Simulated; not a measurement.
Coupled-cluster diagnostics for Ti(OH)(NMe2)3 (C6H19N3OTi).

Geometry of the singlet (PBE-D4/def2-SVP):

```xyz
30

Ti    0.526    0.268   -0.441
O     1.884    0.892   -1.503
H     2.841    0.963   -1.355
N    -0.261   -1.327   -1.146
C    -0.299   -1.514   -2.580
C    -0.826   -2.422   -0.394
H     0.227   -2.450   -2.897
H     0.196   -0.668   -3.099
H    -1.346   -1.587   -2.969
H    -0.733   -2.233    0.694
H    -1.912   -2.572   -0.620
H    -0.321   -3.395   -0.618
N    -0.850    1.569   -0.227
C    -0.482    2.970   -0.201
C    -2.273    1.332   -0.159
H    -0.980    3.551   -1.017
H     0.613    3.086   -0.335
H    -0.763    3.461    0.764
H    -2.488    0.248   -0.222
H    -2.715    1.716    0.794
H    -2.824    1.839   -0.990
N     1.085   -0.151    1.331
C     2.180   -1.095    1.401
C     0.611    0.309    2.613
H     3.082   -0.666    1.907
H     2.492   -1.410    0.380
H     1.905   -2.024    1.959
H    -0.218    1.030    2.477
H     0.234   -0.533    3.247
H     1.415    0.813    3.206
```

Correlated methods freeze 15 core orbitals; core or outer-core shells of Ti are correlated, in sets that lack core-valence functions.

Task: Estimate the CCSD(T) correlation energy, the shares of MP2 and (T), T1 and the reference's ⟨S²⟩ for: charge 0, singlet, own geometry in def2-SVP; and the rough time on 2 threads of AMD EPYC 7R13 on a shared host and a share (18 GiB) of an NVIDIA H100 80GB HBM3.

Result: 
```
                          state     basis  correlation (eV)  MP2 share (%)  (T) share (%)     T1  ⟨S²⟩ (pure)  wall time
charge 0, singlet, own geometry  def2-SVP           -56.792           91.4            3.9  0.020  0.00 (0.00)       24 s
```
Customary marks for T1 are 0.02 (closed shells), 0.045 (open shells) and about 0.05 (3d metals). T1 stays under 0.02 throughout.
